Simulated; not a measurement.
`F[SiH2][CH2][GeH3]` + `CSS` → `CS[S][GeH3]` + `C[SiH2]F` at 400 K and 1 bar (ligand exchange at a Ge–C bond).

Isolated molecules relaxed with PBE0-D4/def2-TZVP; ΔE leaves out vibrations. CCSD(T)/CBS adds triple-zeta CCSD(T) − MP2 to the extrapolated MP2 energy (def2 sets, frozen cores). For Ge outer-core shells are correlated without core-valence functions, which leaves a few kJ/mol of doubt a bond. Scalar relativity is left out up to krypton. Each species was taken in one conformer, which may not be the lowest.

```
             species  CCSD(T)/CBS energy (Eh)  H − E (kJ/mol)  S (J/(mol·K))
`F[SiH2][CH2][GeH3]`              -2507.31330           218.5          397.6
               `CSS`               -836.00794           149.0          316.6
       `CS[S][GeH3]`              -2913.33841           201.9          399.1
          `C[SiH2]F`               -430.00374           171.0          310.0
```

H − E and S are ideal-gas, rigid-rotor, harmonic terms from PBE0-D4/def2-TZVP, for one conformer and one mirror image of each species. 1 Eh = 2625.50 kJ/mol, R = 8.31446 J/(mol·K).

Question: By hand: ΔE, ΔH, ΔS and ΔG.

Answer: ΔE = (-2913.33841) + (-430.00374) − (-2507.31330) − (-836.00794) = -0.02091 Eh = -54.9 kJ/mol. Δ(H − E) = 201.9 + 171.0 − 218.5 − 149.0 = 5.4, so ΔH = -49.5 kJ/mol. ΔS = 399.1 + 310.0 − 397.6 − 316.6 = -5.1 J/(mol·K). ΔG = -49.5 − 400 × (-5.1)/1000 = -47.5 kJ/mol.

Question: By hand: the equilibrium constant, and the temperature at which ΔG would vanish if ΔH and ΔS stayed fixed.

Answer: log₁₀ K = −ΔG/(RT ln 10) = 6.2. ΔG = 0 at ΔH/ΔS = 9706 K, far beyond where these terms or the molecules hold.

The number of gas molecules stays the same, so ΔS is small and ΔH decides. A doubt of 5 kJ/mol in ΔE shifts log₁₀ K by 0.7 here. Other conformers and mirror images would add mixing entropy, several J/(mol·K) or more a flexible species. Modes under 60 cm⁻¹, often nearly free rotors, make the harmonic entropy too high. These are equilibria of isolated gas molecules and say nothing of rates. Largest T1 diagnostic: 0.012 (customary marks: 0.02 for closed shells, 0.045 for open ones).

Wall-clock times of runs on species here (7 to 11 atoms): PBE0-D4/def2-TZVP relaxation (4 runs), 10 to 30 s each; PBE0-D4/def2-TZVP vibrational analysis (4 runs), 57 s to 2.3 min each. They ran on 2 to 4 threads of AMD EPYC 7R13 or Arm Neoverse V1 (where recorded). Some hosts were shared, and the program was a development build.
